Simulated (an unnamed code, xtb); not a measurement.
# Ranking isomers of CH8N2Si3

3 gas-phase structures of CH8N2Si3, from a drawn sample of its isomers (lower ones may exist). Each was relaxed with GFN2-xTB; where two conformers were screened, the lower at r2SCAN-D4/def2-SVP//GFN2-xTB is listed:

A. `N#C[SiH2][Si@@H](N)[SiH3]`, a singlet
B. `N#C[Si](N)([SiH3])[SiH3]`, a singlet
C. `N#C[Si@@H](N)[SiH2][SiH3]`, a singlet

**Question.** Which do you expect lowest at r2SCAN-D4/def2-SVP//GFN2-xTB, and how would the others follow?

**Answer.** Calculated order at r2SCAN-D4/def2-SVP//GFN2-xTB: C (0.000), B (0.110), A (0.168) eV.

Energies above the lowest of each column, in eV; the last columns are at r2SCAN-D4/def2-SVP geometries:

| structure | GFN2-xTB | HF/STO-3G | r2SCAN-D4/def2-SVP//GFN2-xTB | r2SCAN-D4/def2-SVP | CCSD(T)/def2-SVP + ΔMP2/def2-TZVPP |
| --- | --- | --- | --- | --- | --- |
| C | 0.035 | 0.000 | 0.000 | 0.000 | 0.000 |
| B | 0.009 | 0.104 | 0.110 | 0.061 | 0.063 |
| A | 0.000 | 0.144 | 0.168 | 0.181 | 0.175 |

CCSD(T)/def2-SVP + ΔMP2/def2-TZVPP puts C lowest; GFN2-xTB picks A. Some further structures that were screened fall inside this span and aren't listed. Flexible structures stand in one conformer each, not always the lowest. ΔMP2 is the change of the MP2 energy from the smaller to the larger basis.

Programs: unnamed code, xtb 6.7.1.

Wall time of the runs with 14 atoms in the input: unnamed code (15 runs), 0.32 to 99 s each. They ran on 2 threads of Intel Xeon Platinum 8375C (Ice Lake). The times give a sense of scale. The hosts were shared, and the unnamed code was a development build.
